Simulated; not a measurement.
cis-[FeBr2(NCMe)4]+ (C₈H₁₂Br₂FeN₄⁺). The state is a sextet with charge 1. Geometry PBE-D4/def2-SVP; atoms count from 1.

```xyz
27

Br    2.1692   -0.4291   -2.3660
Br    2.9870   -0.0623    1.2516
C    -0.6846    0.3492    2.5563
C    -1.2729    0.5467    3.8675
C    -1.7241   -0.1190   -2.0322
C    -2.8252   -0.1549   -2.9760
C     0.8638   -3.3646    0.1418
C     0.9704   -4.8053    0.2598
C     1.3199    3.1558   -0.6166
C     1.6256    4.5569   -0.8271
Fe    1.1553   -0.1103   -0.2492
N    -0.1866    0.1900    1.5134
N    -0.8216   -0.0942   -1.2933
N     0.8046   -2.2043    0.0408
N     1.1001    2.0222   -0.4526
H    -0.4717    0.6214    4.6303
H    -1.9335   -0.3053    4.1245
H    -1.8718    1.4790    3.8842
H    -2.4389   -0.3593   -3.9950
H    -3.3567    0.8175   -2.9833
H    -3.5441   -0.9514   -2.6987
H     1.6551   -5.0651    1.0922
H     1.3757   -5.2295   -0.6809
H    -0.0238   -5.2534    0.4579
H     2.0466    4.7005   -1.8427
H     2.3721    4.8952   -0.0805
H     0.7102    5.1736   -0.7263
```

Single mean-field runs in def2-TZVP are fitted with def2-universal-jkfit.

Question: Estimate the Mulliken populations from the PBE0/def2-TZVP orbitals of the program.

Answer: 
```json
{"atom": "Br1", "charge (e)": "-0.30", "spin (α − β)": "0.36", "d electrons": "–"}
{"atom": "Br2", "charge (e)": "-0.30", "spin (α − β)": "0.36", "d electrons": "–"}
{"atom": "C3", "charge (e)": "-0.08", "spin (α − β)": "0.00", "d electrons": "–"}
{"atom": "C4", "charge (e)": "-0.26", "spin (α − β)": "0.00", "d electrons": "–"}
{"atom": "C5", "charge (e)": "-0.08", "spin (α − β)": "0.00", "d electrons": "–"}
{"atom": "C6", "charge (e)": "-0.26", "spin (α − β)": "0.00", "d electrons": "–"}
{"atom": "C7", "charge (e)": "-0.02", "spin (α − β)": "0.01", "d electrons": "–"}
{"atom": "C8", "charge (e)": "-0.26", "spin (α − β)": "0.00", "d electrons": "–"}
{"atom": "C9", "charge (e)": "-0.02", "spin (α − β)": "0.01", "d electrons": "–"}
{"atom": "C10", "charge (e)": "-0.26", "spin (α − β)": "0.00", "d electrons": "–"}
{"atom": "Fe11", "charge (e)": "0.38", "spin (α − β)": "4.16", "d electrons": "6.09"}
{"atom": "N12", "charge (e)": "0.00", "spin (α − β)": "0.03", "d electrons": "–"}
{"atom": "N13", "charge (e)": "0.00", "spin (α − β)": "0.03", "d electrons": "–"}
{"atom": "N14", "charge (e)": "0.06", "spin (α − β)": "0.02", "d electrons": "–"}
{"atom": "N15", "charge (e)": "0.06", "spin (α − β)": "0.03", "d electrons": "–"}
{"atom": "H16", "charge (e)": "0.20", "spin (α − β)": "0.00", "d electrons": "–"}
{"atom": "H17", "charge (e)": "0.19", "spin (α − β)": "0.00", "d electrons": "–"}
{"atom": "H18", "charge (e)": "0.19", "spin (α − β)": "0.00", "d electrons": "–"}
{"atom": "H19", "charge (e)": "0.20", "spin (α − β)": "0.00", "d electrons": "–"}
{"atom": "H20", "charge (e)": "0.19", "spin (α − β)": "0.00", "d electrons": "–"}
{"atom": "H21", "charge (e)": "0.19", "spin (α − β)": "0.00", "d electrons": "–"}
{"atom": "H22", "charge (e)": "0.20", "spin (α − β)": "0.00", "d electrons": "–"}
{"atom": "H23", "charge (e)": "0.20", "spin (α − β)": "0.00", "d electrons": "–"}
{"atom": "H24", "charge (e)": "0.19", "spin (α − β)": "0.00", "d electrons": "–"}
{"atom": "H25", "charge (e)": "0.20", "spin (α − β)": "0.00", "d electrons": "–"}
{"atom": "H26", "charge (e)": "0.20", "spin (α − β)": "0.00", "d electrons": "–"}
{"atom": "H27", "charge (e)": "0.19", "spin (α − β)": "0.00", "d electrons": "–"}
```
Mulliken values depend strongly on the basis.

Question: Where does the spin sit?

Answer: Summed by element: Br 0.72, C 0.02, Fe 4.16, N 0.10, H 0.00, of 5 unpaired in all. Largest on single atoms: Fe11 4.16, Br2 0.36, Br1 0.36.

Question: And the Mayer bond orders between heavy atoms (over 0.3)?

Answer: Br1–Fe11 1.18 (2.37 Å); Br2–Fe11 1.18 (2.37 Å); Fe11–N12 0.36 (2.24 Å); Fe11–N13 0.36 (2.24 Å); Fe11–N14 0.45 (2.14 Å); Fe11–N15 0.45 (2.14 Å); C3–C4 0.98 (1.45 Å); C3–N12 2.78 (1.17 Å); C5–C6 0.98 (1.45 Å); C5–N13 2.78 (1.17 Å); C7–C8 0.97 (1.45 Å); C7–N14 2.71 (1.17 Å); C9–C10 0.97 (1.45 Å); C9–N15 2.71 (1.17 Å).
